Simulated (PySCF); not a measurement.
PySCF input for ethylene glycol cation (C2H6O2), SMILES OCCO (connectivity only; charge and spin as stated), charge +1, multiplicity 2, PBE0-D3(BJ)/def2-SVP. Geometry optimised at PBE0-D3(BJ)/def2-SVP. The multiplicity is an assumed one; other spin states were not compared. One conformer was computed; it need not be the lowest.

```python
import numpy as np
from pyscf import gto, scf, dft, df
from pyscf.hessian import thermo

mol = gto.M(
    atom='''
    O     1.17429144   -0.32562659    0.47040027
    C     0.65013236    0.67336585   -0.33085718
    C    -0.82532688    0.34788186   -0.42226593
    O    -1.16558743   -0.74452045    0.28658165
    H     2.13038052   -0.26247548    0.61201535
    H     0.79437291    1.68852133    0.09825045
    H     1.10864735    0.70102458   -1.34212670
    H    -1.52179460    1.18524072   -0.13112104
    H    -1.21255674    0.21126193   -1.47458707
    H    -0.31751450   -1.08988303    0.70045224
    ''',
    basis='def2-SVP',
    charge=1,
    spin=1,
    max_memory=1600,
    verbose=3,
)
mf = dft.UKS(mol, xc='pbe0').density_fit(auxbasis='def2-universal-jkfit')
mf.disp = 'd3bj'
mf.grids.level = 3
mf.conv_tol = 1e-11
mf.max_cycle = 100
mf.kernel()
fine, coarse = mf.grids, dft.Grids(mol).set(level=1).build(with_non0tab=True)
for _ in range(3):  # follow internal instabilities
    mf.grids = coarse
    mo, _, stable, _ = mf.stability(return_status=True, nroots=4)
    mf.grids = fine
    if stable:
        break
    mf.kernel(mf.make_rdm1(mo, mf.mo_occ))

# [left out here: the lines that compute and print the analytic Hessian (its translational invariance restored by hand, since the grid's response is missing), thermochemistry and intensities]
```

Log of the run:

```

WARN: HOMO -0.309564456978886 >= LUMO -0.309564456978887

converged SCF energy = -229.475103585408  <S^2> = 0.75416568  2S+1 = 2.0041614
<class 'pyscf.df.df_jk.DFUKS'> wavefunction is stable in the internal stability analysis

WARN: DFTD3 does not support analytical Hessian, using finite difference


WARN: Mole.unit (angstrom) is changed to Bohr

Mode                                 0                   1                   2
Irrep
Freq [cm^-1]                       20.8513            291.7528            303.8375
Reduced mass [au]                   1.4396              1.2173              3.4629
Force const [Dyne/A]                0.0004              0.0610              0.1884
Char temp [K]                      30.0004            419.7673            437.1546
Normal mode                   x     y     z       x     y     z       x     y     z
       0   O                -0.01  0.04  0.05   -0.00 -0.06 -0.07   -0.14 -0.04  0.01
       1   C                 0.01 -0.05 -0.07   -0.00  0.02  0.01    0.00  0.04 -0.03
       2   C                -0.01  0.04  0.05    0.01 -0.02 -0.03   -0.02  0.03 -0.02
       3   O                 0.02 -0.05 -0.07    0.01  0.02  0.03    0.15  0.01  0.02
       4   H                -0.04  0.14  0.21   -0.15  0.47  0.71   -0.13 -0.25  0.01
       5   H                 0.17  0.02 -0.29   -0.01 -0.02  0.10    0.04  0.00  0.02
       6   H                -0.08 -0.30 -0.12   -0.01  0.09  0.01    0.04 -0.03  0.00
       7   H                 0.13  0.06  0.41    0.06  0.03  0.00   -0.08 -0.04  0.01
       8   H                -0.27  0.33  0.13   -0.08 -0.03  0.01   -0.05 -0.05  0.00
       9   H                 0.01  0.01  0.00    0.01  0.12  0.13    0.32  0.18 -0.08
Mode                                 3                   4                   5
Irrep
Freq [cm^-1]                      632.7898            697.8862            711.3452
Reduced mass [au]                   1.2301              1.2675              3.3878
Force const [Dyne/A]                0.2902              0.3637              1.0100
Char temp [K]                     910.4436           1004.1028           1023.4673
Normal mode                   x     y     z       x     y     z       x     y     z
       0   O                -0.00 -0.00 -0.00   -0.02 -0.00 -0.04    0.10 -0.05  0.04
       1   C                 0.01 -0.01 -0.02    0.02  0.06  0.04   -0.09 -0.07  0.06
       2   C                -0.02  0.07  0.10    0.03  0.01  0.06   -0.11  0.06 -0.04
       3   O                -0.00 -0.01 -0.00   -0.01 -0.05 -0.04    0.07  0.05 -0.04
       4   H                -0.04  0.14  0.21   -0.02 -0.08 -0.02    0.11  0.14 -0.09
       5   H                 0.11  0.03 -0.16    0.35  0.10 -0.17    0.02 -0.07 -0.02
       6   H                -0.05 -0.17 -0.06   -0.24 -0.20 -0.10   -0.18 -0.17  0.02
       7   H                -0.20  0.01 -0.31   -0.13 -0.04 -0.17   -0.18  0.04 -0.12
       8   H                 0.30 -0.26 -0.02    0.25 -0.13  0.00   -0.03 -0.01 -0.07
       9   H                 0.09 -0.35 -0.48   -0.14  0.30  0.51    0.11  0.25  0.07
Mode                                 6                   7                   8
Irrep
Freq [cm^-1]                      893.8878            987.4426           1047.1605
Reduced mass [au]                   2.6768              1.5752              1.5620
Force const [Dyne/A]                1.2602              0.9049              1.0092
Char temp [K]                    1286.1055           1420.7101           1506.6308
Normal mode                   x     y     z       x     y     z       x     y     z
       0   O                -0.06  0.02 -0.03    0.00 -0.01 -0.01   -0.02  0.01 -0.03
       1   C                -0.12 -0.09  0.03   -0.03  0.08  0.11   -0.01 -0.02  0.03
       2   C                 0.12 -0.02  0.04    0.02 -0.06 -0.09   -0.04  0.08 -0.10
       3   O                 0.06  0.04 -0.02   -0.01  0.02  0.02   -0.00 -0.06  0.07
       4   H                -0.06  0.20 -0.16    0.01 -0.03 -0.06   -0.01  0.17 -0.10
       5   H                -0.16 -0.04 -0.04    0.31  0.14 -0.17    0.21 -0.00 -0.05
       6   H                -0.17 -0.01  0.00   -0.28 -0.27 -0.02    0.23 -0.12  0.13
       7   H                 0.25  0.11 -0.04    0.26  0.11 -0.00    0.10 -0.02  0.39
       8   H                 0.25  0.13 -0.02   -0.30 -0.10  0.04    0.46  0.03 -0.23
       9   H                -0.11 -0.14  0.08    0.05 -0.20 -0.28   -0.02 -0.09  0.02
Mode                                 9                  10                  11
Irrep
Freq [cm^-1]                     1052.3735           1118.1197           1184.5829
Reduced mass [au]                   1.1929              1.1645              1.7929
Force const [Dyne/A]                0.7784              0.8578              1.4823
Char temp [K]                    1514.1311           1608.7253           1704.3510
Normal mode                   x     y     z       x     y     z       x     y     z
       0   O                -0.01  0.02  0.01    0.03  0.05 -0.03   -0.04  0.08 -0.06
       1   C                -0.00 -0.03 -0.02   -0.01 -0.04  0.02    0.07 -0.08  0.07
       2   C                -0.02  0.08  0.01   -0.03 -0.03  0.01   -0.05 -0.05  0.02
       3   O                 0.01 -0.06 -0.02   -0.03 -0.03  0.01    0.01 -0.00  0.00
       4   H                 0.00  0.05 -0.09    0.01 -0.46  0.32   -0.05  0.15 -0.12
       5   H                 0.13 -0.14  0.20   -0.12  0.01 -0.05    0.27 -0.13  0.14
       6   H                 0.02  0.19 -0.01   -0.15  0.03 -0.04    0.27 -0.13  0.16
       7   H                 0.42  0.44 -0.10    0.29  0.27 -0.08   -0.10  0.07 -0.34
       8   H                -0.17 -0.51  0.15    0.28  0.20 -0.13   -0.20  0.28  0.01
       9   H                -0.03  0.02  0.10    0.26  0.31 -0.17    0.04  0.05 -0.03
Mode                                12                  13                  14
Irrep
Freq [cm^-1]                     1200.2780           1223.7080           1314.1550
Reduced mass [au]                   1.0910              1.6312              1.1800
Force const [Dyne/A]                0.9261              1.4391              1.2007
Char temp [K]                    1726.9328           1760.6433           1890.7764
Normal mode                   x     y     z       x     y     z       x     y     z
       0   O                -0.01  0.02  0.04   -0.01  0.08 -0.05   -0.02  0.00 -0.01
       1   C                 0.01 -0.02 -0.04    0.03 -0.09  0.07    0.05 -0.01  0.01
       2   C                 0.01 -0.02 -0.03   -0.01  0.00 -0.01    0.06 -0.01  0.02
       3   O                -0.00  0.01  0.02    0.02  0.06 -0.04   -0.07  0.00 -0.01
       4   H                -0.00  0.03  0.02   -0.03 -0.30  0.21   -0.01  0.33 -0.23
       5   H                 0.48 -0.27  0.36   -0.05 -0.06  0.01   -0.16 -0.07  0.19
       6   H                -0.47  0.33 -0.26   -0.11 -0.02  0.01   -0.12 -0.23 -0.05
       7   H                -0.11 -0.13  0.05   -0.14 -0.25  0.37    0.02 -0.13  0.21
       8   H                 0.11  0.16 -0.09   -0.06 -0.42  0.07    0.06 -0.21  0.06
       9   H                 0.02 -0.07 -0.09   -0.11 -0.11  0.05    0.36  0.47 -0.26
Mode                                15                  16                  17
Irrep
Freq [cm^-1]                     1351.1979           1420.2012           1425.0676
Reduced mass [au]                   2.2321              2.0867              1.1134
Force const [Dyne/A]                2.4011              2.4797              1.3322
Char temp [K]                    1944.0729           2043.3533           2050.3550
Normal mode                   x     y     z       x     y     z       x     y     z
       0   O                -0.01  0.01 -0.01    0.03  0.02 -0.01    0.01  0.01 -0.01
       1   C                 0.05 -0.04  0.04   -0.15 -0.00 -0.03   -0.00  0.07 -0.05
       2   C                 0.07  0.13 -0.08    0.12  0.05 -0.01   -0.03 -0.01  0.00
       3   O                -0.01 -0.08  0.06   -0.04 -0.03  0.01    0.02  0.01 -0.00
       4   H                -0.02 -0.02  0.01    0.02 -0.21  0.15    0.01 -0.11  0.08
       5   H                -0.35  0.02  0.01    0.28 -0.14  0.11   -0.17 -0.19  0.56
       6   H                -0.32 -0.07 -0.12    0.29 -0.11  0.18   -0.03 -0.62 -0.05
       7   H                -0.18 -0.02 -0.21   -0.14 -0.17 -0.05    0.08  0.08 -0.01
       8   H                -0.22  0.16  0.02   -0.16 -0.02  0.12    0.08  0.04 -0.04
       9   H                -0.02 -0.08  0.05    0.10  0.13 -0.08   -0.14 -0.19  0.11
Mode                                18                  19                  20
Irrep
Freq [cm^-1]                     2794.0862           2847.8759           2972.0399
Reduced mass [au]                   1.0788              1.0694              1.0577
Force const [Dyne/A]                4.9623              5.1101              5.5046
Char temp [K]                    4020.0679           4097.4594           4276.1037
Normal mode                   x     y     z       x     y     z       x     y     z
       0   O                 0.00 -0.00 -0.00   -0.00  0.00 -0.00    0.00  0.00 -0.00
       1   C                 0.00 -0.00 -0.00   -0.00  0.00 -0.00    0.03  0.05 -0.02
       2   C                 0.00 -0.04 -0.07    0.06 -0.04  0.02   -0.00 -0.00 -0.00
       3   O                 0.00  0.00 -0.00   -0.00 -0.00  0.00   -0.01  0.00 -0.00
       4   H                 0.00 -0.00 -0.00   -0.01 -0.00 -0.00   -0.01  0.01 -0.01
       5   H                -0.00  0.01  0.00    0.01 -0.02 -0.00   -0.08 -0.66 -0.31
       6   H                 0.00  0.00 -0.00    0.00 -0.00  0.02   -0.24  0.01  0.55
       7   H                -0.32  0.37  0.09   -0.49  0.62  0.24    0.02 -0.00 -0.01
       8   H                 0.29  0.08  0.76   -0.14 -0.10 -0.47    0.02  0.01  0.01
       9   H                 0.00 -0.02 -0.03    0.01 -0.01 -0.00    0.13 -0.09  0.09
Mode                                21                  22                  23
Irrep
Freq [cm^-1]                     3022.9224           3197.1912           3831.3190
Reduced mass [au]                   1.1019              1.0653              1.0692
Force const [Dyne/A]                5.9324              6.4161              9.2474
Char temp [K]                    4349.3123           4600.0462           5512.4151
Normal mode                   x     y     z       x     y     z       x     y     z
       0   O                -0.00 -0.00  0.00   -0.00 -0.00  0.00    0.06  0.00  0.01
       1   C                -0.02  0.04  0.07    0.01  0.01 -0.01   -0.00  0.00 -0.00
       2   C                 0.00 -0.00 -0.00    0.00 -0.00  0.00   -0.00  0.00 -0.00
       3   O                 0.00  0.00  0.00    0.05 -0.02  0.03    0.00 -0.00  0.00
       4   H                 0.00 -0.01 -0.01    0.01 -0.01  0.01   -0.95 -0.06 -0.14
       5   H                -0.10 -0.55 -0.23   -0.02 -0.12 -0.04    0.00  0.01  0.00
       6   H                 0.32  0.02 -0.66   -0.06 -0.01  0.11    0.00  0.00 -0.00
       7   H                -0.00 -0.00  0.00   -0.00 -0.00  0.00    0.01 -0.00 -0.00
       8   H                 0.00  0.00  0.00   -0.00 -0.01  0.00    0.01  0.00  0.00
       9   H                -0.01  0.01 -0.01   -0.74  0.41 -0.44   -0.01  0.01 -0.01
temperature 298.1500 [K]
pressure 101325.00 [Pa]
Rotational constants [GHz] 14.69109 6.95328 5.00211
Symmetry number 1
Zero-point energy (ZPE) 0.08097 [Eh]   212588.801 [J/mol]
                           tot       elec      trans        rot        vib
Entropy [J/mol/K]       312.526      5.763    160.232    100.236     46.295
Cv [J/mol/K]             70.274      0.000     12.472     12.472     45.331
Cp [J/mol/K]             78.589      0.000     20.786     12.472     45.331
Internal energy [J/mol]                      3718.434   3718.434 218808.103
Internal energy [Eh]   -229.38893  -229.47510
Enthalpy [J/mol]                             6197.391   3718.434 218808.103
Enthalpy [Eh]          -229.38799
Gibbs free energy [J/mol]                  -41575.730 -26167.044 205005.312
Gibbs free energy [Eh] -229.42348
mode   freq/cm-1   IR/(km/mol)
   1       20.85        28.245
   2      291.75       218.438
   3      303.84        10.228
   4      632.79        49.950
   5      697.89        35.855
   6      711.35        34.938
   7      893.89        53.565
   8      987.44        15.842
   9     1047.16       251.360
  10     1052.37        42.761
  11     1118.12       102.838
  12     1184.58        23.060
  13     1200.28         1.081
  14     1223.71       252.646
  15     1314.15        26.714
  16     1351.20        39.218
  17     1420.20         5.460
  18     1425.07        99.730
  19     2794.09        81.090
  20     2847.88       167.744
  21     2972.04       188.189
  22     3022.92         5.093
  23     3197.19       261.562
  24     3831.32       507.770
max |gradient| / (hartree/bohr): 6.284523361010618e-05
APT charges: [-0.5237 -0.0142 -0.1539 -0.0572  0.4826  0.1705  0.1723  0.3283  0.3385
  0.2569]
```

The run converged.
